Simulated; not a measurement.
C2H3FSe can be A, `FCC=[Se]`, or B, `C=C(F)[SeH]`.

Isolated molecules relaxed with PBE0-D4/def2-TZVP; ΔE leaves out vibrations. CBS: MP2 limit from def2 TZ/QZ plus the TZ coupled-cluster correction, frozen cores. Functionals use def2-TZVPP. B3LYP here is the variant with VWN-RPA as its local correlation; programs differ in this. For Se outer-core shells are correlated without core-valence functions, which leaves a few kJ/mol of doubt a bond. Scalar relativity is left out up to krypton. Each species was taken in one conformer, which may not be the lowest.

A:

Z-matrix (Å, degrees):
```
C
C 1 1.480
F 1 1.362 2 114.1
H 1 1.100 2 108.9 3 121.8
H 1 1.100 2 108.9 3 -121.8
Se 2 1.745 1 127.2 3 0.0
H 2 1.091 1 112.7 3 180.0
```

B:

Z-matrix (Å, degrees):
```
C
C 1 1.321
H 1 1.083 2 120.3
H 1 1.080 2 120.2 3 -180.0
F 2 1.336 1 121.1 3 -3.0
Se 2 1.898 1 124.7 3 172.4
H 6 1.470 2 94.0 1 136.9
```

Problem. Which is lower in electronic energy at CCSD(T)/CBS, and by how much? (Best estimate.)

Solution. Computed: B, by 6.5 kJ/mol.

Problem. Give E(B) − E(A) in kJ/mol with CCSD/def2-TZVPP, ωB97M-V, MP2/def2-TZVPP, HF/def2-TZVPP, r2SCAN-D4, PBE-D4, B3LYP-D4. (Best estimate.)

Solution. The program gave: CCSD/def2-TZVPP -10.7, ωB97M-V -18.2, MP2/def2-TZVPP -6.4, HF/def2-TZVPP -12.9, r2SCAN-D4 -17.0, PBE-D4 -16.0, B3LYP-D4 -14.0. None reverses the order clearly.

Problem. Does the order hold for the free energy at 298.15 K (harmonic terms from PBE0-D4)? (Best estimate.)

Solution. Computed: Yes: G(B) − G(A) = -16.8 kJ/mol, for one conformer each.

Largest T1 diagnostic: 0.014.

In def2-TZVPP, CCSD(T) changes the Hartree–Fock value by +4.2 kJ/mol (the triples alone add +1.9 kJ/mol) and MP2 changes it by +6.6 kJ/mol. At CCSD(T), def2-SVP lies +4.2 kJ/mol from the extrapolated value and def2-TZVPP −2.2 kJ/mol.

Wall times of runs on species here (7 atoms): PBE-D4/def2-TZVPP single point (2 runs), 1.6 to 2.7 s each; B3LYP-D4/def2-TZVPP single point (2 runs), 2.3 to 4.2 s each; CCSD(T)/def2-SVP single point (2 runs), 3.1 to 6 s each; B97M-V/def2-TZVPP single point (2 runs), 4.2 to 11 s each; PBE0-D4/def2-TZVP relaxation (2 runs), 17 to 22 s each; PBE0-D4/def2-TZVP vibrational analysis (2 runs), 60 s to 1.8 min each. They ran on 2 to 4 threads of Arm Neoverse V1 (where recorded). Some hosts were shared, and the program was a development build.
